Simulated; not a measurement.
trans-Ge(py)2F4 (C10H10F4GeN2). The state is a singlet with charge 0. Geometry PBE-D4/def2-SVP, basis def2-TZVP.

```tsv
run	HOMO (eV)	LUMO (eV)
A	-7.20	-2.57
B	-7.30	-2.49
C	-8.33	-1.74
D	-10.36	0.32
E	-8.20	-1.80
F	-6.70	-2.69
```

Single mean-field runs in def2-TZVP are fitted with def2-universal-jkfit.

Task: The runs used B97M-V, PBE, PBE0, r2SCAN, r2SCAN0, ωB97X-V. Estimate which is which.

Result: A r2SCAN (0 % exact exchange); B B97M-V (0 % exact exchange); C r2SCAN0 (25 % exact exchange); D ωB97X-V (range-separated); E PBE0 (25 % exact exchange); F PBE (0 % exact exchange). Exact exchange lowers occupied and raises empty levels; among semilocal functionals meta-GGAs tend to open the gap a little, and such runs are hard to tell apart. The gap grows from 4.01 eV (PBE) to 10.68 eV (ωB97X-V).

Run times: 6 timed runs behind this (inputs of 27 atoms) took 2.5 to 7 s of wall time each (median 4.4 s), on one NVIDIA H100 GPU, with 2 threads of AMD EPYC 7R13. The hosts and some GPUs were shared, so the times are rough. The program was a development build.
